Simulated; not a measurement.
The numbers below are computed, except where a source is named.
Question: The table gives one normalised radial function P(r) = r R(r) of U90+ in [He] (r in bohr). Code: a radial shooting solver on a logarithmic mesh with Libxc functionals. Model: scalar-relativistic Kohn-Sham, LDA (Slater exchange, VWN5 correlation), spin-polarised, spherical densities, finite nucleus; Fermi nuclear charge, rms radius 5.8571 fm.

r              P
0.0008493  2.7292
0.0009127  2.8634
0.0009808  3.0029
0.001063   3.1639
0.001142   3.3144
0.001227   3.4700
0.001319   3.6308
0.001417   3.7965
0.001523   3.9670
0.00165    4.1619
0.001773   4.3417
0.001905   4.5255
0.002048   4.7127
0.0022     4.9028
0.002365   5.0952
0.002562   5.3108
0.002753   5.5055
0.002958   5.6998
0.003179   5.8927
0.003417   6.0829
0.003701   6.2894
0.003977   6.4692
0.004274   6.6416
0.004593   6.8047
0.004936   6.9566
0.005305   7.0953
0.005747   7.2313
0.006176   7.3347
0.006637   7.4179
0.007132   7.4785
0.007665   7.5141
0.008237   7.5225
0.008923   7.4975
0.009589   7.4418
0.01031    7.3531
0.01107    7.2300
0.0119     7.0719
0.01289    6.8547
0.01385    6.6223
0.01489    6.3560
0.016      6.0575
0.0172     5.7296
0.01848    5.3755
0.02002    4.9565
0.02151    4.5616
0.02312    4.1558
0.02484    3.7449
0.0267     3.3352
0.02869    2.9330
0.03108    2.5025
0.0334     2.1361
0.0359     1.7948
0.03858    1.4826
0.04146    1.2026
0.04455    0.9565
0.04826    0.7235
0.05186    0.5494
0.05574    0.4071

Which n and l does it have? It may be an empty orbital.

Answer: n = 1, l = 0: the number of nodes gives n - l - 1 = 0, the rise at small r (about r^(l+1), flatter next to the nucleus through relativity) gives l, and the extent must fit the shell. The curve is that of 1s. 1s: eigenvalue -129353 eV, 0 radial nodes, <r> = 0.0136 bohr, 90 % of the charge inside 0.0252 bohr.

Timing: the run behind this needed 0.04 s on one thread (processor not recorded).
